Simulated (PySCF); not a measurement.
A side-by-side comparison of computed properties.

First species: C6H4F2.
Z-matrix (Å and degrees, PBE0-D3(BJ)/def2-TZVP geometry), rows numbered from 1:
```
F 
C   1  1.3394
C   2  1.3813  1  119.01
C   3  1.3866  2  118.99  1  -179.98
C   4  1.3814  3  118.95  2    -0.04
F   5  1.3394  4  118.86  3  -179.99
C   5  1.3813  4  122.11  3     0.02
C   2  1.3813  1  118.97  3   180.00
H   3  1.0825  2  119.72  1     0.01
H   4  1.0826  3  121.31  2  -180.00
H   7  1.0826  5  119.77  4  -179.98
H   8  1.0825  2  119.70  1     0.00
```

Second species: C6H4F2.
Z-matrix (Å and degrees, PBE0-D3(BJ)/def2-TZVP geometry), rows numbered from 1:
```
F 
C   1  1.3319
C   2  1.3796  1  120.44
C   3  1.3877  2  119.38  1   179.99
C   4  1.3862  3  120.21  2    -0.00
C   5  1.3877  4  120.22  3     0.02
C   6  1.3796  5  119.39  4    -0.02
F   7  1.3321  2  119.15  1     0.00
H   3  1.0831  2  118.77  1    -0.02
H   4  1.0828  3  119.54  2   180.00
H   5  1.0829  4  120.24  3   179.98
H   6  1.0830  5  121.84  4   179.99
```

Levels: B97-2/pcSseg-2 for dipole moment, HOMO energy, LUMO energy and HOMO–LUMO gap; PBE0-D3(BJ)/def2-TZVP for rotational constant A and rotational constant C. Geometries: PBE0-D3(BJ)/def2-TZVP. Each species is one conformer at its optimised geometry, gas phase, non-relativistic unless stated. Electronic properties by PySCF.

| property | column X | column Y |
| --- | --- | --- |
| dipole moment | 2.48 D | 0.00 D |
| HOMO energy | -7.09 eV | -6.94 eV |
| LUMO energy | -0.70 eV | -0.91 eV |
| HOMO–LUMO gap | 6.39 eV | 6.03 eV |
| rotational constant A | 3.294 GHz | 5.714 GHz |
| rotational constant C | 1.336 GHz | 1.149 GHz |

Q: Which column belongs to which species?

A: Column X is the second species and column Y the first. The first has 12 atoms and 58 electrons, the second 12 and 58.

Q: How does each property change from the first species to the second?

A: dipole moment +2.48 D; HOMO energy -0.15 eV; LUMO energy +0.21 eV; HOMO–LUMO gap +0.36 eV; rotational constant A -2.420 GHz; rotational constant C +0.187 GHz.

On the first: Point group D2h forbids a permanent dipole, so the rigid molecule has no electric-dipole pure rotational spectrum. Geometry: PBE0-D3(BJ)/def2-TZVP; no solvent, vibrations or thermal averaging.

On the second: A dipole of 2.48 D is allowed in C2v, and pure rotational transitions are dipole-allowed. In atomic units the dipole is 0.97 e·bohr (1 au = 2.5417 D). Geometry: PBE0-D3(BJ)/def2-TZVP; no solvent, vibrations or thermal averaging.

Wall time of the runs with 12 atoms in the input: B97-2/pcSseg-2 NMR shielding (2 runs), 45 to 46 s each; PBE0-D3(BJ)/def2-TZVP geometry optimisation (2 runs), 3.5 to 3.8 min each. They ran on 2 threads of AMD EPYC 7R43 or Intel Xeon Platinum 8375C. Each time covers all that its run computed. The hosts were shared with other jobs.
